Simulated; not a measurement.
The numbers below are computed, except where a source is named.
Q: These are the eigenvalues of the occupied orbitals of an atom or ion with whole-number occupations (hartree). Code: a radial shooting solver on a logarithmic mesh with Libxc functionals. Model: scalar-relativistic Kohn-Sham, LDA (Slater exchange, VWN5 correlation), spin-polarised, spherical densities, finite nucleus; Fermi nuclear charge, rms radius of each element as measured or else 0.836 A^(1/3) + 0.57 fm.

orbital  eigenvalue
1s        -5419.797
2s        -1091.779
2p        -883.8855
3s        -319.2850
3p        -262.6842
3d        -220.6263
4s        -119.2698
4p        -100.5587
4d        -84.36285
4f        -68.33506
5s        -59.37298

Which element is it, and in what charge state? The configuration may be excited. Open shells, if any, are filled with parallel spins first.

A: Z = 101, mendelevium, charge +39: Md39+ in [Kr] 4d10 4f14 5s2. The list shows which subshells hold electrons but not how many an open one holds; the 1s level, -5419.8 hartree, gives Z - s = 104.1 by -(Z - s)^2/2, which with screening and relativity narrows Z to a few neighbours, and the depths of the outer levels then fix element, charge and occupations together.

Cost: the run behind this took 0.23 s of wall time on one thread (processor not recorded).
